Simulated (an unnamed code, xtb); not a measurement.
**Two isomers of C4H11BClP**

We compare X, `C=C[B@-]([PH3+])(Cl)CC`, a singlet, with Y, `C[C@@H]1CC[B@-]1([PH3+])Cl`, a singlet. Both are isolated molecules in the gas phase, relaxed with PBE-D3(BJ)/def2-SVP; the shapes shown needn't be the lowest conformers.

X (Å):

```yaml
atoms:
  - { symbol: C, position_ang: [0.9225, -0.5679, 3.8513] }
  - { symbol: C, position_ang: [1.2051, -0.1406, 2.6024] }
  - { symbol: C, position_ang: [-1.3568, -0.4779, 1.6265] }
  - { symbol: C, position_ang: [-2.2514, -0.6712, 0.3981] }
  - { symbol: B, position_ang: [0.2055, -0.2004, 1.3567] }
  - { symbol: Cl, position_ang: [0.5322, 1.1942, 0.1188] }
  - { symbol: P, position_ang: [0.9856, -1.7309, 0.2618] }
  - { symbol: H, position_ang: [1.6434, -0.4843, 4.6828] }
  - { symbol: H, position_ang: [-0.0568, -1.0106, 4.1039] }
  - { symbol: H, position_ang: [2.2072, 0.3007, 2.4334] }
  - { symbol: H, position_ang: [0.5316, -1.9452, -1.0759] }
  - { symbol: H, position_ang: [0.9584, -3.0722, 0.7649] }
  - { symbol: H, position_ang: [2.3833, -1.5803, 0.0293] }
  - { symbol: H, position_ang: [-1.7096, 0.4026, 2.2101] }
  - { symbol: H, position_ang: [-1.4688, -1.3437, 2.3184] }
  - { symbol: H, position_ang: [-3.3253, -0.7578, 0.6627] }
  - { symbol: H, position_ang: [-1.9887, -1.5939, -0.1663] }
  - { symbol: H, position_ang: [-2.1422, 0.1780, -0.3070] }
```

Y (Å):

```xyz
18

C    -1.9466    1.4048    2.0905
C    -0.9558    0.9547    1.0163
C    -0.3922    2.1281    0.1532
C    -1.4382    1.9459   -0.9844
B    -1.6970    0.4625   -0.3659
Cl   -3.3513   -0.4061   -0.3886
P    -0.5667   -0.8866   -1.2772
H    -2.7272    2.0735    1.6715
H    -1.4369    1.9590    2.9083
H    -2.4769    0.5395    2.5379
H    -0.1795    0.3116    1.4872
H    -0.3559    3.1232    0.6501
H     0.6376    1.9095   -0.2035
H    -1.1087    2.1307   -2.0277
H    -2.3407    2.5666   -0.8078
H    -0.5081   -2.1677   -0.6517
H     0.8289   -0.6279   -1.4686
H    -0.9434   -1.2613   -2.6024
```

Question: Which of the two would you expect CCSD(T)/def2-SVP + ΔMP2/def2-TZVPP electronic energies to favour?

Answer: Structure X; the calculation gives E(Y) − E(X) = +0.205 eV.

The same difference at several levels:

| level | geometry | E(Y) − E(X) (eV) | departure from the last row (eV) | job, with rough time for the two |
| --- | --- | --- | --- | --- |
| GFN2-xTB | GFN2-xTB | −0.445 | −0.650 | optimisation |
| HF/STO-3G | GFN2-xTB | −0.965 | −1.170 | single point, 0.72 s |
| r2SCAN-D4/def2-SVP | GFN2-xTB | +0.038 | −0.167 | single point, 4.5 s |
| PBE-D3(BJ)/def2-SVP | PBE-D3(BJ)/def2-SVP | +0.026 | −0.179 | optimisation, 52 s |
| HF/def2-SVP | PBE-D3(BJ)/def2-SVP | +0.299 | +0.094 | part of the CCSD(T) run |
| MP2/def2-SVP | PBE-D3(BJ)/def2-SVP | +0.027 | −0.177 | part of the CCSD(T) run |
| CCSD(T)/def2-SVP | PBE-D3(BJ)/def2-SVP | +0.145 | −0.060 | single point |
| CCSD(T)/def2-SVP + ΔMP2/def2-TZVPP | PBE-D3(BJ)/def2-SVP | +0.205 |  | single point, 92 s |

As drawn, Y has 2 C–C in place of 1 C=C. Structure X has no ring, Y a 4-membered ring.

GFN2-xTB, HF/STO-3G put the two in the other order. The largest departure from CCSD(T)/def2-SVP + ΔMP2/def2-TZVPP is that of HF/STO-3G, 1.170 eV. The last row adds to CCSD(T) the change of the MP2 difference between the two basis sets, here +0.060 eV.

With thermal terms from frequencies at re-optimised GFN2-xTB minima (ideal gas, soft modes damped towards free rotors, one conformer each, 298.15 K, 1 atm): the zero-point term adds +0.072 eV; ΔH is +0.251 and ΔG +0.302 eV.

The correlated steps freeze 15 core orbitals. Run with the unnamed code, xtb 6.7.1; the last row on 4 threads of Intel(R) Xeon(R) Platinum 8259CL CPU @ 2.50GHz (Skylake/Cascade Lake) on a shared host.
